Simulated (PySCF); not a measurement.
**3-fluoroaniline: full NMR table**

```yaml
Formula: C6H6FN
SMILES: Nc1cccc(F)c1
InChI: InChI=1S/C6H6FN/c7-5-2-1-3-6(8)4-5/h1-4H,8H2
Point_group_of_the_computed_structure: C1
Degrees_of_unsaturation: 4
Carbon_signals: 6
Proton_signals: 5
```

Atoms are numbered as in `[NH2:1][c:2]1[cH:3][cH:4][cH:5][c:6]([F:7])[cH:8]1`; H(Xn) means a hydrogen on atom n.

Theoretical values (PySCF 2.14): B97-2/pcSseg-2 with gauge-including orbitals, geometry: PBE0-D3(BJ)/def2-TZVP. Non-relativistic, no solvent, one computed conformer, equivalent nuclei averaged.

References, each an isolated molecule treated in the same way: TMS for 1H (31.64 ppm), 13C (185.38 ppm); CFCl3 for 19F (175.98 ppm); 15N (261.75 ppm) vs NH3.

```tsv
carbon	δC, type	δH (multiplicity)	HMBC from (2–3 bonds)	span of the C tensor (ppm)
C2	156.4, C	–	H(C4), H(C3), H(C8)	205
C3	113.3, CH	6.44 (d)	H(C4), H(C5), H(C8)	177
C4	137.8, CH	7.30 (m)	H(C5), H(C3)	234
C5	109.4, CH	6.54 (m)	H(C4), H(C3), H(C8)	171
C6	175.0, C	–	H(C4), H(C5), H(C8)	157
C8	105.1, CH	6.40 (m)	H(C5), H(C3)	141
```

Other nuclei:
| atoms | nucleus | environment | δ (ppm) | σ (ppm) |
| --- | --- | --- | --- | --- |
| H(N1) | 1H | hydrogen on an aniline-type nitrogen | 3.46 | 28.18 |
| F7 | 19F | aryl fluorine | -115.9 | 291.9 |
| N1 | 15N | aniline-type nitrogen | 74.0 | 187.8 |

1. Carbon types of the structure: 2 × C, 4 × CH, leaving 2 H on heteroatoms.
2. δC 175.0: aromatic carbon bearing fluorine; an ipso carbon deshielded by its heteroatom.
3. δC 156.4: aromatic carbon bearing nitrogen; the electronegative substituent deshields the carbon that carries it.
4. δC 137.8, 113.3, 109.4, 105.1: aromatic CH.
5. δH 7.30, 6.54, 6.44, 6.40: hydrogen on an aromatic CH.
6. δH 3.46: hydrogen on an aniline-type nitrogen; exchangeable, gas-phase position.

OH and NH positions are those of a molecule without intermolecular hydrogen bonds; in solution they move with solvent, concentration and temperature, and exchange usually removes their couplings. Splittings by 19F in the carbon and heteronuclear signals aren't shown, as no couplings were computed. Shifts are as computed. Against solution values, carbons near 30 ppm lie about +3 ppm off and those near 130 ppm about +7 ppm. Of 1211 compounds with measured shifts, 218 miss one by over three times the rms of a fit or turn the order of signals round; such compounds aren't used in these exercises. Unscaled 19F shifts against computed CFCl3 carry errors that often reach 10 to 50 ppm. Experimental scales use liquid or dissolved standards, which lie at an offset from isolated NH3 (liquid NH3: subtract about 20 ppm). Multiplicities follow the n + 1 count of equivalent neighbours, as no J values were calculated; m marks all less simple cases, F and P coupling included.

The B97-2/pcSseg-2 NMR shielding run behind this (14 atoms in its input) took 52 s on one thread of Arm Neoverse V2, with a peak memory of 1.6 GiB. The host was shared with other jobs, which can slow a run.
